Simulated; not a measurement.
Values are calculated unless marked as measured or tabulated.
Species: the ruthenium ion Ru0.5+. Configuration: [Kr] 5s(up 0.5, down 0.5) 4d(up 3.5, down 3) (fractional occupations, a model configuration). Level of theory: scalar-relativistic Kohn-Sham, BLYP, spin-polarised, spherical densities, finite nucleus; Fermi nuclear charge, rms radius 4.4809 fm (a radial shooting solver on a logarithmic mesh with Libxc functionals).

Unscreened Slater integrals over Kohn-Sham orbitals (hartree). They are taken over the spin-up orbitals.

integral,value
"F0(5s,5s)",0.28905
"F0(5s,4d)",0.35085
"G2(5s,4d)",0.069386
"F0(5s,4p)",0.36767
"G1(5s,4p)",0.021960
"F0(4d,4d)",0.56169
"F2(4d,4d)",0.27352
"F4(4d,4d)",0.17645
"F0(4d,4p)",0.65341
"F2(4d,4p)",0.31075
"G1(4d,4p)",0.38460
"G3(4d,4p)",0.23313
"F0(4p,4p)",0.80079
"F2(4p,4p)",0.41948

Derived for the open shells (J is the average intra-shell exchange parameter used in DFT+U). 4d: Racah B = F2/49 - 5 F4/441 = 0.003581 hartree, C = 35 F4/441 = 0.01400 hartree, C/B = 3.91, F4/F2 = 0.645, J = (F2 + F4)/14 = 0.03214 hartree.

Run time: the calculation behind this took 0.23 s (wall time) on one thread (processor not recorded).
